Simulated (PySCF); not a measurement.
Al(H)2(F)(HNMe2) (C2H9AlFN), SMILES CNC.[F][AlH2] (of its parts, which are bonded in the computed structure), neutral, multiplicity 1.

Geometry: B3LYP-D3(BJ)/def2-SVP. The structure was generated by enumeration; whether it is a known compound was not checked.

Level of theory: PySCF with B3LYP-D3(BJ)/def2-SVP.

Frequencies are harmonic and unscaled.

Q: Estimate the vibrational spectrum. (An estimate is asked for; the answer gives what the named calculation found.)

A: 
| mode | ν (cm⁻¹) | IR (km/mol) | moving atoms (share of kinetic energy) |
|---|---|---|---|
| 1 | 62 | 0.1 | F 32 %, H 26 %, C 25 %, Al 16 % |
| 2 | 147 | 5.2 | F 45 %, C 25 %, H 18 % |
| 3 | 206 | 3.3 | H 71 %, C 10 %, N 10 % |
| 4 | 229 | 1.2 | H 83 % |
| 5 | 241 | 5.1 | C 32 %, H 31 %, F 18 %, N 10 %, Al 9 % |
| 6 | 278 | 1.6 | H 59 %, Al 20 %, C 17 % |
| 7 | 379 | 6.4 | H 47 %, C 23 %, N 19 %, Al 10 % |
| 8 | 459 | 22.6 | N 32 %, H 31 %, C 19 %, Al 18 % |
| 9 | 541 | 15.4 | H 77 %, N 17 % |
| 10 | 583 | 115.6 | H 76 %, Al 14 % |
| 11 | 738 | 283.5 | H 75 %, F 17 % |
| 12 | 761 | 204.3 | H 68 %, F 21 %, Al 10 % |
| 13 | 819 | 255.2 | H 42 %, Al 34 %, F 24 % |
| 14 | 924 | 23.3 | C 49 %, H 26 %, N 25 % |
| 15 | 1021 | 61.5 | H 94 % |
| 16 | 1035 | 17.8 | H 81 %, C 15 % |
| 17 | 1083 | 2.2 | H 65 %, C 26 %, N 9 % |
| 18 | 1153 | 24.4 | N 36 %, H 35 %, C 28 % |
| 19 | 1242 | 8.2 | H 55 %, N 23 %, C 22 % |
| 20 | 1267 | 9.2 | H 65 %, C 20 %, N 15 % |
| 21 | 1425 | 0.9 | H 87 %, C 12 % |
| 22 | 1432 | 2.6 | H 83 %, C 10 % |
| 23 | 1454 | 1.1 | H 84 %, C 16 % |
| 24 | 1472 | 4.6 | H 97 % |
| 25 | 1480 | 18.2 | H 95 % |
| 26 | 1485 | 16.2 | H 96 % |
| 27 | 1489 | 23.9 | H 96 % |
| 28 | 1885 | 329.2 | H 95 % |
| 29 | 1896 | 105.8 | H 98 % |
| 30 | 3031 | 14.1 | H 97 % |
| 31 | 3033 | 39.6 | H 97 % |
| 32 | 3124 | 15.4 | H 91 %, C 9 % |
| 33 | 3127 | 5.6 | H 91 %, C 9 % |
| 34 | 3151 | 3.4 | H 90 %, C 10 % |
| 35 | 3167 | 0.3 | H 90 %, C 10 % |
| 36 | 3477 | 21.9 | H 93 % |
